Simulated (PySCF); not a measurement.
H$_{3}$OSi, charge +1, singlet, geometry from GFN2-xTB; DF-MP2/cc-pVDZ (PySCF).

A correct input:

Input for PySCF:
```python
from pyscf import gto, scf, mp

mol = gto.Mole()
mol.atom = '''
    O     0.97264939   -0.27713669   -0.01643512
    Si   -0.52883907    0.12937371    0.00770076
    H     1.90827304   -0.05090401   -0.00367736
    H    -0.93990819    1.51859726    0.08838634
    H    -1.34581301   -1.06183170   -0.06103870
'''
mol.basis = 'cc-pvdz'
mol.charge = 1
mol.verbose = 4
mol.build()

mf = scf.RHF(mol)
mf = mf.density_fit(auxbasis='def2-universal-jkfit')
mf.kernel()

pt = mp.MP2(mf, frozen=6)
pt.kernel()
print('E(MP2) = %.10f' % pt.e_tot)
```

It converges to -365.54378 Eh.

Edit:
```diff
-pt = mp.MP2(mf, frozen=6)
-pt.kernel()
+pt = mp.MP2(mf)
+pt.kernel(6)
 print('E(MP2) = %.10f' % pt.e_tot)
```

Task: What happens when this is run?

Result: The core count was passed to kernel() in place of the constructor. The run ends without an error, but with the wrong result: -365.55350 Eh against -365.54378 Eh for the correct input (-6.10 kcal/mol). Signs: MP2 correlation energy -0.2793 Eh in place of -0.2696 Eh.

Edit:
```diff
-pt = mp.MP2(mf, frozen=6)
+pt = mp.MP2(mf)
 pt.kernel()
```

Task: What does the program do after this edit?

Result: frozen was left out, so core electrons are correlated in a valence basis. The run ends without an error, but with the wrong result: -365.55350 Eh against -365.54378 Eh for the correct input (-6.10 kcal/mol). Signs: MP2 correlation energy -0.2793 Eh in place of -0.2696 Eh.

Edit:
```diff
-pt = mp.MP2(mf, frozen=6)
+pt = mp.MP2(mf, frozen=[1, 2, 3, 4, 5, 6])
 pt.kernel()
```

Task: Predict the outcome of the edited job.

Result: The frozen orbitals were listed from 1, but PySCF counts from 0. The run ends without an error, but with the wrong result: -365.48688 Eh against -365.54378 Eh for the correct input (35.70 kcal/mol). Signs: MP2 correlation energy -0.2127 Eh in place of -0.2696 Eh.

Edit:
```diff
 pt.kernel()
-print('E(MP2) = %.10f' % pt.e_tot)
+print('E(MP2) = %.10f' % pt.e_corr)
```

Task: What happens when this is run?

Result: pt.e_corr was printed as the total energy. The run ends without an error and prints the correlation energy, -0.26961 Eh, under the name of the total, which is -365.54378 Eh.
